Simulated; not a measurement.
Geometry optimisation, DFT PBEsol, scalar-relativistic, plane waves, PAW.

Input:

```yaml
crystal:
  lattice:
    - [7.67918, 0.0, 0.0]
    - [0.0, 15.358359, 0.0]
    - [0.0, 0.0, 20.79802]
  atoms:
    - { symbol: H, position: [0.40939201, 0.0, 0.0480815] }
    - { symbol: H, position: [0.09060797, 0.0, 0.0480815] }
    - { symbol: H, position: [0.90939198, 0.0, 0.0480815] }
    - { symbol: H, position: [0.59060795, 0.0, 0.0480815] }
    - { symbol: H, position: [0.40939201, 0.25, 0.0480815] }
    - { symbol: H, position: [0.09060797, 0.25, 0.0480815] }
    - { symbol: H, position: [0.90939198, 0.25, 0.0480815] }
    - { symbol: H, position: [0.59060795, 0.25, 0.0480815] }
    - { symbol: H, position: [0.40939201, 0.50000001, 0.0480815] }
    - { symbol: H, position: [0.09060797, 0.50000001, 0.0480815] }
    - { symbol: H, position: [0.90939198, 0.50000001, 0.0480815] }
    - { symbol: H, position: [0.59060795, 0.50000001, 0.0480815] }
    - { symbol: H, position: [0.40939201, 0.75000001, 0.0480815] }
    - { symbol: H, position: [0.09060797, 0.75000001, 0.0480815] }
    - { symbol: H, position: [0.90939198, 0.75000001, 0.0480815] }
    - { symbol: H, position: [0.59060795, 0.75000001, 0.0480815] }
    - { symbol: Si, position: [0.24999999, 0.0, 0.08969604] }
    - { symbol: Si, position: [0.74999997, 0.0, 0.08969604] }
    - { symbol: Si, position: [0.24999999, 0.25, 0.08969604] }
    - { symbol: Si, position: [0.74999997, 0.25, 0.08969604] }
    - { symbol: Si, position: [0.24999999, 0.50000001, 0.08969604] }
    - { symbol: Si, position: [0.74999997, 0.50000001, 0.08969604] }
    - { symbol: Si, position: [0.24999999, 0.75000001, 0.08969604] }
    - { symbol: Si, position: [0.74999997, 0.75000001, 0.08969604] }
    - { symbol: Si, position: [0.24999999, 0.125, 0.15496667] }
    - { symbol: Si, position: [0.74999997, 0.125, 0.15496667] }
    - { symbol: Si, position: [0.24999999, 0.37500001, 0.15496667] }
    - { symbol: Si, position: [0.74999997, 0.37500001, 0.15496667] }
    - { symbol: Si, position: [0.24999999, 0.62500001, 0.15496667] }
    - { symbol: Si, position: [0.74999997, 0.62500001, 0.15496667] }
    - { symbol: Si, position: [0.24999999, 0.87500002, 0.15496667] }
    - { symbol: Si, position: [0.74999997, 0.87500002, 0.15496667] }
    - { symbol: Si, position: [0.0, 0.125, 0.22023731] }
    - { symbol: Si, position: [0.49999998, 0.125, 0.22023731] }
    - { symbol: Si, position: [0.0, 0.37500001, 0.22023731] }
    - { symbol: Si, position: [0.49999998, 0.37500001, 0.22023731] }
    - { symbol: Si, position: [0.0, 0.62500001, 0.22023731] }
    - { symbol: Si, position: [0.49999998, 0.62500001, 0.22023731] }
    - { symbol: Si, position: [0.0, 0.87500002, 0.22023731] }
    - { symbol: Si, position: [0.49999998, 0.87500002, 0.22023731] }
    - { symbol: Si, position: [0.0, 0.0, 0.28550795] }
    - { symbol: Si, position: [0.49999998, 0.0, 0.28550795] }
    - { symbol: Si, position: [0.0, 0.25, 0.28550795] }
    - { symbol: Si, position: [0.49999998, 0.25, 0.28550795] }
    - { symbol: Si, position: [0.0, 0.50000001, 0.28550795] }
    - { symbol: Si, position: [0.49999998, 0.50000001, 0.28550795] }
    - { symbol: Si, position: [0.0, 0.75000001, 0.28550795] }
    - { symbol: Si, position: [0.49999998, 0.75000001, 0.28550795] }
    - { symbol: Si, position: [0.24999999, 0.04845345, 0.34597043] }
    - { symbol: Si, position: [0.74999997, 0.04845345, 0.34597043] }
    - { symbol: Si, position: [0.24999999, 0.20154656, 0.34597043] }
    - { symbol: Si, position: [0.74999997, 0.20154656, 0.34597043] }
    - { symbol: Si, position: [0.24999999, 0.54845346, 0.34597043] }
    - { symbol: Si, position: [0.74999997, 0.54845346, 0.34597043] }
    - { symbol: Si, position: [0.24999999, 0.70154657, 0.34597043] }
    - { symbol: Si, position: [0.74999997, 0.70154657, 0.34597043] }
    - { symbol: F, position: [0.74999997, 0.00960275, 0.42302199] }
    - { symbol: F, position: [0.24999999, 0.24039725, 0.42302199] }
    - { symbol: F, position: [0.74999997, 0.24039725, 0.42302199] }
    - { symbol: F, position: [0.24999999, 0.50960276, 0.42302199] }
    - { symbol: F, position: [0.74999997, 0.50960276, 0.42302199] }
    - { symbol: F, position: [0.24999999, 0.74039726, 0.42302199] }
    - { symbol: F, position: [0.74999997, 0.74039726, 0.42302199] }
    - { symbol: Ga, position: [0.57126708, 0.4231468, 0.40811672] }
basis:
  ecutwfc: 420.0
kpoints:
  mp_grid: { grid: [2, 1, 1] }
hamiltonian:
  xc: pbesol
  pseudopotentials: { kind: paw, paw: { folder: soft_1 } }
scf:
  occupations: { method: gaussian, width: 0.02 }
  lower_state_search: "off"
relax:
  f_tol: 0.03
  max_steps: 60
  adjacent_minimum: "off"
  constraints:
    - { sites: [0, 1, 2, 3, 4, 5, 6, 7, 8, 9, 10, 11, 12, 13, 14, 15, 16, 17, 18, 19, 20, 21, 22, 23] }
```

Command:

```bash
$ dft run input.yaml --threads 4 --pin off --max-ram 10240MiB --backend cpu --events-out ev --progress --plain --runs-dir out
```

Task: Where does it end, and by what steps?

Result: The run converged. Limits of this set-up: thin slab, slab without dipole correction, PAW files made for another functional. After 10 steps the energy has fallen by 2.284 eV; Ga64 moved furthest, 1.35 Å. Parted: F61–Ga64 (1.93 → 3.20 Å). Joined: Si44–Ga64 (3.72 → 2.79 Å).

```
step  energy less start (eV)  largest force component (eV/Å)  accepted
   0                  0.0000                           2.020       yes
   1                 -1.4347                           1.651       yes
   2                 -1.7361                           1.434       yes
   3                 -1.9227                           0.903       yes
   4                 -2.0749                           0.486       yes
   5                 -2.1702                           0.436       yes
   6                 -2.2346                           0.417       yes
   7                 -2.2712                           0.200       yes
   8                 -2.2798                           0.067       yes
   9                 -2.2826                           0.059       yes
  10                 -2.2835                           0.029       yes
```

```xyz
64
Lattice="7.6792 0.0000 0.0000 0.0000 15.3584 0.0000 0.0000 0.0000 20.7980" Properties=species:S:1:pos:R:3
H 3.144 0.000 1.000
H 0.696 0.000 1.000
H 6.983 0.000 1.000
H 4.535 0.000 1.000
H 3.144 3.840 1.000
H 0.696 3.840 1.000
H 6.983 3.840 1.000
H 4.535 3.840 1.000
H 3.144 7.679 1.000
H 0.696 7.679 1.000
H 6.983 7.679 1.000
H 4.535 7.679 1.000
H 3.144 11.519 1.000
H 0.696 11.519 1.000
H 6.983 11.519 1.000
H 4.535 11.519 1.000
Si 1.920 0.000 1.865
Si 5.759 0.000 1.865
Si 1.920 3.840 1.865
Si 5.759 3.840 1.865
Si 1.920 7.679 1.865
Si 5.759 7.679 1.865
Si 1.920 11.519 1.865
Si 5.759 11.519 1.865
Si 1.907 1.921 3.161
Si 5.765 1.921 3.149
Si 1.913 5.758 3.242
Si 5.774 5.755 3.245
Si 1.916 9.597 3.157
Si 5.757 9.597 3.159
Si 1.918 13.437 3.260
Si 5.762 13.447 3.274
Si -0.013 1.882 4.476
Si 3.844 1.842 4.441
Si 0.008 5.727 4.646
Si 3.841 5.728 4.608
Si -0.002 9.608 4.477
Si 3.835 9.600 4.476
Si 0.009 13.487 4.666
Si 3.831 13.483 4.660
Si 0.112 0.101 5.982
Si 3.732 0.094 5.984
Si 0.029 3.734 5.920
Si 3.821 3.712 5.864
Si -0.002 7.730 5.897
Si 3.838 7.714 5.913
Si 0.004 11.471 5.917
Si 3.838 11.465 5.911
Si 1.924 0.545 7.471
Si 5.760 0.634 7.059
Si 1.920 2.903 7.067
Si 5.767 3.063 7.024
Si 1.909 8.390 7.082
Si 5.765 8.389 7.083
Si 1.923 10.810 7.103
Si 5.759 10.812 7.096
F 5.753 0.177 8.616
F 2.030 3.729 8.535
F 5.654 3.690 8.557
F 1.920 7.792 8.602
F 5.749 7.809 8.606
F 1.926 11.309 8.640
F 5.753 11.310 8.633
Ga 3.724 5.391 8.092
```

Whether the end is a true minimum wasn't checked by a vibrational analysis.

Time of the run: 2.7 min on 4 threads of Arm Neoverse V2, on a shared host, peak memory 4.5 GiB.
